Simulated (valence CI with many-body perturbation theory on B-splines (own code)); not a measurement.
Results of a calculation; reference values are marked as such.
**Ra⁴⁷⁺: what each term of the Hamiltonian does**

Level of theory: relativistic CI+MBPT: five valence electrons over a frozen Dirac-Fock core [Kr], a basis of 7 s, 7 p, 8 d, 6 f, 4 g, 1 h functions for each j, with the one-electron correlation potential Σ1, the two-electron term Σ2, the three-electron term Σ3, Breit, model QED; selected CI, second order for the rest (own B-spline code, finite nucleus).

The last digits are not significant, and no measured levels were compared; by estimate large intervals hold to a few tenths of a per cent, small ones and those within an open d or f shell to about a per cent. The list stops below the first excitations out of the core. Only levels of the ground parity were solved; by the run's estimate the other parity begins above the list, which can be wrong where configurations are misplaced.

Each rung adds one term. CI alone is the Dirac-Coulomb CI over the frozen core; QED comes last and gives the full result, which names the levels. Energies are above (4d3/2^4 4d5/2) J=5/2 on the same rung, in cm⁻¹.

Levels are named by their leading jj configuration (3d3/2^4 stands for four electrons in 3d with j = 3/2), which in mixed levels can hold well under half, so a name can repeat and another be missing. Letters in brackets count levels of one name in rising energy.

```tsv
Level	CI alone	+ Σ1	+ Σ2	+ Σ3	+ Breit	Full
(4d3/2^3 4d5/2^2) J=5/2 [a]	312017	313233	315246	316327	310144	311049
(4d3/2^3 4d5/2^2) J=7/2 [a]	362885	364106	363635	363554	356561	357457
(4d3/2^3 4d5/2^2) J=3/2 [a]	367000	368215	369280	368902	363069	363967
(4d3/2^3 4d5/2^2) J=11/2	376598	377842	375615	375393	366414	367311
(4d3/2^3 4d5/2^2) J=9/2	394622	395869	393727	393262	385349	386252
(4d3/2^3 4d5/2^2) J=5/2 [b]	407307	408555	407352	406687	399599	400510
(4d3/2^3 4d5/2^2) J=1/2	421203	422476	421969	421010	414718	415646
(4d3/2^3 4d5/2^2) J=7/2 [b]	426092	427342	424736	423174	416032	416933
(4d3/2^3 4d5/2^2) J=3/2 [b]	492801	494080	494544	492469	486592	487527
(4d3/2^2 4d5/2^3) J=5/2 [a]	667608	670015	673504	674103	661903	663693
(4d3/2^2 4d5/2^3) J=7/2 [a]	708061	710504	711380	711294	697991	699792
(4d3/2^2 4d5/2^3) J=11/2	717606	720069	719258	719183	703951	705752
(4d3/2^2 4d5/2^3) J=9/2 [a]	722258	724708	724469	724132	709808	711606
(4d3/2^2 4d5/2^3) J=1/2 [a]	733784	736233	737494	736906	724860	726662
(4d3/2^2 4d5/2^3) J=13/2	745491	747978	745344	744750	727903	729703
(4d3/2^2 4d5/2^3) J=3/2 [a]	739700	742126	746514	745570	733342	735146
(4d3/2^2 4d5/2^3) J=5/2 [b]	747711	750160	750712	749739	736609	738411
(4d3/2^2 4d5/2^3) J=9/2 [b]	772585	775032	776522	775257	761243	763046
(4d3/2^2 4d5/2^3) J=7/2 [b]	784302	786771	785177	783469	769173	770975
(4d3/2^2 4d5/2^3) J=5/2 [c]	784249	786694	788680	787141	774751	776553
(4d3/2^2 4d5/2^3) J=3/2 [b]	790073	792515	791551	788914	775711	777501
(4d3/2^2 4d5/2^3) J=1/2 [b]	810930	813369	814839	812427	800133	801931
(4d3/2^2 4d5/2^3) J=7/2 [c]	816708	819169	819710	817415	803756	805561
(4d3/2^2 4d5/2^3) J=9/2 [c]	853053	855530	853703	851201	837215	839023
(4d3/2^2 4d5/2^3) J=3/2 [c]	907240	909704	907231	903669	891476	893278
(4d3/2^2 4d5/2^3) J=5/2 [d]	924359	926841	925966	922301	909979	911799
(4d3/2 4d5/2^4) J=5/2 [a]	1067480	1071100	1077430	1076240	1057690	1060390
(4d3/2 4d5/2^4) J=7/2 [a]	1108670	1112330	1116690	1115080	1095450	1098160
(4d3/2 4d5/2^4) J=3/2 [a]	1116260	1119900	1125520	1123870	1105440	1108140
(4d3/2 4d5/2^4) J=11/2	1122970	1126650	1129070	1127540	1105970	1108680
(4d3/2 4d5/2^4) J=9/2	1146770	1150440	1152350	1150130	1129710	1132420
```

How does the ionisation energy move along the ladder, and which term matters most?

CI alone 2540.1, + Σ1 2542.9, + Σ2 2546.6, + Σ3 2546.6, + Breit 2545.4, + QED 2545.5 eV. The largest step is Σ2, 3.7 eV. NIST lists 2544 ± 4 eV (theoretical).

The calculation behind this took 2.3 min of wall time on one thread of AMD EPYC 9R45 (Zen 5). The host was shared, so the time is rough.
